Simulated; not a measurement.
A set of 12 reactions (redistribution), with CCSD(T)/CBS values in kJ/mol:

```
                                                                                               reaction      ΔE
`[SiH3][N]([SiH3])[Ge][Cl]` + `N[CH2][GeH2][NH2]` → `[NH2][Ge][N]([SiH3])[SiH3]` + `[NH2][GeH2][CH2]Cl`    45.2
                          `[SiH3][O][InH][Cl]` + `C=N[SiH](O)F` → `[SiH3][O][InH2]` + `C=N[Si](O)(F)Cl`    18.1
                        `[SiH3][O][InH][Cl]` + `C=C([SiH3])CC` → `C=[C]([SiH3])[InH][Cl]` + `CCO[SiH3]`   100.8
                                `N[SiH2]/C=C/[SiH3]` + `BO[SiH2]F` → `BO[SiH2]N` + `F[SiH2]/C=C/[SiH3]`    -2.8
                                              `C#C[Si](C)(F)F` + `C[Se]C` → `C[Si](C)(F)F` + `C#C[Se]C`    19.0
         `[SiH3][N]([SiH3])[AlH][SH]` + `OBC(F)[SiH3]` → `F[CH]([SiH3])[AlH][SH]` + `OBN([SiH3])[SiH3]`     7.1
                                              `[TeH][SiH]1BC1` + `NB(O)O` → `O[SiH]1BC1` + `NB(O)[TeH]`    60.3
                                  `F[SiH2][S][GeH3]` + `[SiH3][TeH]` → `[GeH3][TeH]` + `F[SiH2]S[SiH3]`   -14.8
                                           `C=N[SiH](N)F` + `FCC[SiH3]` → `C=N[SiH2]N` + `FC(F)C[SiH3]`   198.7
                              `F[SiH2][S][GeH3]` + `C=C([SiH3])S` → `C=[C]([SiH3])[GeH3]` + `F[SiH2]SS`    64.4
                              `[SiH3][O][InH][Cl]` + `C[SiH](O)I` → `[Cl][InH][I]` + `C[SiH](O)O[SiH3]`  -128.6
                          `F[SiH2][S][GeH3]` + `CC(F)(F)[SiH3]` → `CC(F)(F)[SiH2]F` + `[SiH3][S][GeH3]`     9.3
```

Isolated molecules relaxed with PBE0-D4/def2-TZVP; ΔE leaves out vibrations. CCSD(T)/CBS is the MP2 limit (def2-TZVPP, def2-QZVPP) plus CCSD(T) − MP2 in def2-TZVPP, frozen cores. This one scheme is used for every species. Double bonds are as drawn, so ΔE can hold a change between cis and trans. DFT in def2-TZVPP. B3LYP here is the variant with VWN-RPA as its local correlation; programs differ in this. def2 core potentials past Kr. For Ge, I, In, Se, Te outer-core shells are correlated without core-valence functions, which leaves a few kJ/mol of doubt a bond. Scalar relativity is left out up to krypton. Each species was taken in one conformer, which may not be the lowest.

Question: Give the mean, mean absolute and largest difference (level minus CCSD(T)/CBS, kJ/mol) for: PBE-D4, r2SCAN-D4, B3LYP-D4, ωB97M-V, PBE, r2SCAN, PBE0, B3LYP, SCS-MP2/def2-TZVPP, CCSD/def2-TZVPP, CCSD(T)/def2-TZVPP, MP2/def2-QZVPP, MP2/CBS(def2), CCSD/CBS(def2). (An estimate is asked.)

Answer: Computed: 
```
             level  mean  mean absolute  largest
            PBE-D4  -2.7            6.3    -19.3
         r2SCAN-D4  -1.6            3.7     -9.5
          B3LYP-D4  -1.8            3.4     -6.1
           ωB97M-V  -2.3            3.2     -7.4
               PBE  -3.0            6.5    -20.2
            r2SCAN  -1.7            3.8     -9.6
              PBE0  -2.2            5.2    -13.9
             B3LYP  -2.3            4.3     -8.6
SCS-MP2/def2-TZVPP  -0.2            1.4      4.5
   CCSD/def2-TZVPP  -1.1            1.8     -6.2
CCSD(T)/def2-TZVPP  -1.2            1.9     -6.2
    MP2/def2-QZVPP   0.8            2.1      5.7
     MP2/CBS(def2)   1.2            2.0      7.6
    CCSD/CBS(def2)   0.1            1.1     -4.9
```

The largest T1 diagnostic in the set is 0.015, for `[SiH3][O][InH2]` (customary mark 0.02).

CCSD(T)/CBS is a level of theory with its own doubt, and the functionals carry their triple-zeta basis error, so these figures describe this set and don't rank the functionals.

Wall-clock times of runs on species here (4 to 15 atoms): PBE-D4/def2-TZVPP single point (44 runs), 1.2 to 6 s each on 2 to 4 threads; B3LYP-D4/def2-TZVPP single point (44 runs), 2.1 to 18 s each on 2 to 4 threads; B97M-V/def2-TZVPP single point (36 runs), 3.2 to 16 s each on 2 to 4 threads; CCSD(T)/def2-QZVPP single point (2 runs), 9.1 to 13 s each on one NVIDIA H100 GPU, with 2 threads; PBE0-D4/def2-TZVP relaxation (44 runs), 11 s to 6.6 min each on 2 to 4 threads; CCSD(T)/def2-TZVPP single point (44 runs), 3.8 s to 14 min each on 2 to 4 threads, plus one NVIDIA H100 GPU for 2 of the runs. They ran on various AMD EPYC, Arm Neoverse and Intel Xeon processors (where recorded). Some hosts and some GPUs were shared with other jobs. The program was a development build.
